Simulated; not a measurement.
Species: Mc. Configuration: [Rn] 5f14 6d8 7s2 7p5 (a chosen configuration; the ground configuration is not known).

All-electron calculation, scalar-relativistic Kohn-Sham, PBEsol, spin-polarised, spherical densities, finite nucleus; open shells are filled with parallel spins first (spin-orbit coupling, left out, can overturn this in heavy ions); Fermi nuclear charge, rms radius 6.1 fm (estimated from 0.836 A^(1/3) + 0.57 fm). Program: a radial shooting solver on a logarithmic mesh with Libxc functionals.

Energy parts (hartree):
total: -50413.9655
kinetic: 68401.7046
electron-nucleus: -135823.9229
Hartree: 17715.3897
exchange-correlation: -707.1369

Orbitals (lengths in bohr, moments of r in powers of bohr; r(max) is where P^2 peaks):
[
 {"orbital": "1s up", "occ.": "1", "eigenvalue (hartree)": "-7599.681", "<r^4>": "5.222e-08", "r(max)": "0.004879"},
 {"orbital": "1s down", "occ.": "1", "eigenvalue (hartree)": "-7599.680", "<r^4>": "5.222e-08", "r(max)": "0.004879"},
 {"orbital": "2s up", "occ.": "1", "eigenvalue (hartree)": "-1568.848", "<r^4>": "6.227e-06", "r(max)": "0.03247"},
 {"orbital": "2s down", "occ.": "1", "eigenvalue (hartree)": "-1568.844", "<r^4>": "6.227e-06", "r(max)": "0.03247"},
 {"orbital": "2p up", "occ.": "3", "eigenvalue (hartree)": "-1154.858", "<r^4>": "8.052e-06", "r(max)": "0.03070"},
 {"orbital": "2p down", "occ.": "3", "eigenvalue (hartree)": "-1154.854", "<r^4>": "8.052e-06", "r(max)": "0.03070"},
 {"orbital": "3s up", "occ.": "1", "eigenvalue (hartree)": "-423.7026", "<r^4>": "0.0002235", "r(max)": "0.09461"},
 {"orbital": "3s down", "occ.": "1", "eigenvalue (hartree)": "-423.7003", "<r^4>": "0.0002235", "r(max)": "0.09461"},
 {"orbital": "3p up", "occ.": "3", "eigenvalue (hartree)": "-313.7074", "<r^4>": "0.0003486", "r(max)": "0.1042"},
 {"orbital": "3p down", "occ.": "3", "eigenvalue (hartree)": "-313.7051", "<r^4>": "0.0003486", "r(max)": "0.1042"},
 {"orbital": "3d up", "occ.": "5", "eigenvalue (hartree)": "-250.6709", "<r^4>": "0.0002846", "r(max)": "0.08664"},
 {"orbital": "3d down", "occ.": "5", "eigenvalue (hartree)": "-250.6676", "<r^4>": "0.0002846", "r(max)": "0.08664"},
 {"orbital": "4s up", "occ.": "1", "eigenvalue (hartree)": "-123.0934", "<r^4>": "0.004154", "r(max)": "0.2100"},
 {"orbital": "4s down", "occ.": "1", "eigenvalue (hartree)": "-123.0894", "<r^4>": "0.004154", "r(max)": "0.2100"},
 {"orbital": "4p up", "occ.": "3", "eigenvalue (hartree)": "-87.55089", "<r^4>": "0.007022", "r(max)": "0.2377"},
 {"orbital": "4p down", "occ.": "3", "eigenvalue (hartree)": "-87.54732", "<r^4>": "0.007022", "r(max)": "0.2377"},
 {"orbital": "4d up", "occ.": "5", "eigenvalue (hartree)": "-63.60644", "<r^4>": "0.008568", "r(max)": "0.2407"},
 {"orbital": "4d down", "occ.": "5", "eigenvalue (hartree)": "-63.60229", "<r^4>": "0.008567", "r(max)": "0.2408"},
 {"orbital": "4f up", "occ.": "7", "eigenvalue (hartree)": "-41.88225", "<r^4>": "0.007645", "r(max)": "0.2023"},
 {"orbital": "4f down", "occ.": "7", "eigenvalue (hartree)": "-41.87826", "<r^4>": "0.007644", "r(max)": "0.2023"},
 {"orbital": "5s up", "occ.": "1", "eigenvalue (hartree)": "-33.20388", "<r^4>": "0.05867", "r(max)": "0.4170"},
 {"orbital": "5s down", "occ.": "1", "eigenvalue (hartree)": "-33.19549", "<r^4>": "0.05867", "r(max)": "0.4170"},
 {"orbital": "5p up", "occ.": "3", "eigenvalue (hartree)": "-21.27596", "<r^4>": "0.1105", "r(max)": "0.4818"},
 {"orbital": "5p down", "occ.": "3", "eigenvalue (hartree)": "-21.26836", "<r^4>": "0.1105", "r(max)": "0.4818"},
 {"orbital": "5d up", "occ.": "5", "eigenvalue (hartree)": "-12.45762", "<r^4>": "0.1859", "r(max)": "0.5290"},
 {"orbital": "5d down", "occ.": "5", "eigenvalue (hartree)": "-12.44970", "<r^4>": "0.1856", "r(max)": "0.5290"},
 {"orbital": "6s up", "occ.": "1", "eigenvalue (hartree)": "-6.83053", "<r^4>": "0.9391", "r(max)": "0.8167"},
 {"orbital": "6s down", "occ.": "1", "eigenvalue (hartree)": "-6.80422", "<r^4>": "0.9323", "r(max)": "0.8159"},
 {"orbital": "5f up", "occ.": "7", "eigenvalue (hartree)": "-4.45606", "<r^4>": "0.3986", "r(max)": "0.5768"},
 {"orbital": "5f down", "occ.": "7", "eigenvalue (hartree)": "-4.44366", "<r^4>": "0.3951", "r(max)": "0.5767"},
 {"orbital": "6p up", "occ.": "3", "eigenvalue (hartree)": "-3.48202", "<r^4>": "2.309", "r(max)": "0.9920"},
 {"orbital": "6p down", "occ.": "3", "eigenvalue (hartree)": "-3.43782", "<r^4>": "2.294", "r(max)": "0.9901"},
 {"orbital": "6d up", "occ.": "5", "eigenvalue (hartree)": "-1.06511", "<r^4>": "8.056", "r(max)": "1.235"},
 {"orbital": "6d down", "occ.": "3", "eigenvalue (hartree)": "-1.01250", "<r^4>": "8.177", "r(max)": "1.234"},
 {"orbital": "7s up", "occ.": "1", "eigenvalue (hartree)": "-0.85190", "<r^4>": "26.87", "r(max)": "1.757"},
 {"orbital": "7s down", "occ.": "1", "eigenvalue (hartree)": "-0.80806", "<r^4>": "27.75", "r(max)": "1.761"},
 {"orbital": "7p up", "occ.": "3", "eigenvalue (hartree)": "-0.23586", "<r^4>": "147.2", "r(max)": "2.448"},
 {"orbital": "7p down", "occ.": "2", "eigenvalue (hartree)": "-0.20807", "<r^4>": "165.3", "r(max)": "2.474"}
]

The highest occupied level is 7p down at -5.662 eV. The density falls to 0.001 e/bohr^3 at r = 4.92 bohr. Spin moment in Bohr magnetons: 3. The spin density at the nucleus is -47.7 e/bohr^3 (1s -3.5, 2s -11.3, 3s 5.6, 4s 6.9, 5s -1.0, 6s -120.3, 7s 75.9).

The calculation behind this took 0.39 s of wall time on one thread of Arm Neoverse V2. The host was shared with other jobs, which can slow a run.
